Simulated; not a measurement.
The numbers below are computed, except where a source is named.
All-electron atom: Pu13+ in [Xe] 4f14 5d10 6s1 6p2 (not the ground configuration). Code: a radial shooting solver on a logarithmic mesh with Libxc functionals. Model: scalar-relativistic Kohn-Sham, r2SCAN, spin-polarised, spherical densities, finite nucleus; open shells are filled with parallel spins first (spin-orbit coupling, left out, can overturn this in heavy ions); meta-GGA in the generalised Kohn-Sham scheme; Fermi nuclear charge, rms radius 5.8948 fm.

Unscreened Slater integrals over Kohn-Sham orbitals (eV). They are taken over the spin-up orbitals.

\begin{tabular}{lr}
integral & value \\ \hline
F0(6p,6p) & 17.664 \\
F2(6p,6p) & 9.7353 \\
F0(6p,6s) & 18.574 \\
G1(6p,6s) & 12.025 \\
F0(6p,5d) & 20.872 \\
F2(6p,5d) & 8.0122 \\
G1(6p,5d) & 2.3998 \\
G3(6p,5d) & 2.4055 \\
F0(6p,5p) & 21.381 \\
F2(6p,5p) & 7.2724 \\
G0(6p,5p) & 1.3650 \\
G2(6p,5p) & 1.9124 \\
F0(6s,6s) & 19.750 \\
F0(6s,5d) & 22.777 \\
G2(6s,5d) & 4.0245 \\
F0(6s,5p) & 23.406 \\
G1(6s,5p) & 2.3396 \\
F0(5d,5d) & 30.219 \\
F2(5d,5d) & 16.098 \\
F4(5d,5d) & 11.034 \\
F0(5d,5p) & 32.059 \\
F2(5d,5p) & 16.899 \\
G1(5d,5p) & 21.154 \\
G3(5d,5p) & 13.404 \\
F0(5p,5p) & 34.403 \\
F2(5p,5p) & 18.601 \\
\end{tabular}

Derived for the open shells (J is the average intra-shell exchange parameter used in DFT+U). 6p: J = F2/5 = 1.947 eV.

Time and hardware: the run behind this needed 0.2 s on one thread (processor not recorded).
